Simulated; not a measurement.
The radon ion Rn46+, 40 electrons, occupied as [Kr] 4d4 (the NIST ground configuration).

Method: non-relativistic Kohn-Sham, LB94 model potential, spin-polarised, spherical densities, point nucleus; open shells are filled with parallel spins first (spin-orbit coupling, left out, can overturn this in heavy ions); relativity is left out, which matters for an element this heavy; computed with a radial shooting solver on a logarithmic mesh with Libxc functionals.

Energy parts (eV):
| part | energy |
|---|---|
| kinetic | 556495.34 |
| electron-nucleus | -1223786.70 |
| Hartree | 119493.21 |
(The LB94 potential has no energy functional, so no total or exchange-correlation energy is given.)

Orbitals (lengths in bohr, moments of r in powers of bohr):
| orbital | occ. | eigenvalue (eV) | <1/r> |
|---|---|---|---|
| 1s down | 1 | -89722.86 | 85.48 |
| 1s up | 1 | -89722.56 | 85.48 |
| 2s up | 1 | -17180.01 | 20.22 |
| 2s down | 1 | -17177.33 | 20.22 |
| 2p up | 3 | -16665.36 | 20.27 |
| 2p down | 3 | -16663.98 | 20.28 |
| 3s down | 1 | -5823.248 | 8.016 |
| 3s up | 1 | -5822.712 | 8.022 |
| 3p up | 3 | -5580.255 | 7.983 |
| 3p down | 3 | -5579.768 | 7.976 |
| 3d up | 5 | -5132.421 | 7.908 |
| 3d down | 5 | -5129.436 | 7.903 |
| 4s up | 1 | -2742.259 | 3.977 |
| 4s down | 1 | -2732.667 | 3.981 |
| 4p up | 3 | -2632.573 | 3.932 |
| 4p down | 3 | -2623.227 | 3.938 |
| 4d up | 4 | -2437.055 | 3.841 |
| 4d down | 0 | -2428.936 | 3.853 |

The highest occupied level is 4d up at -2437.1 eV. Spin moment in Bohr magnetons: 4. The spin density at the nucleus is -2.90 e/bohr^3 (1s 0.98, 2s -9.72, 3s 10.55, 4s -4.71).

Cost: the run behind this took 0.21 s (wall time) on one thread (processor not recorded).
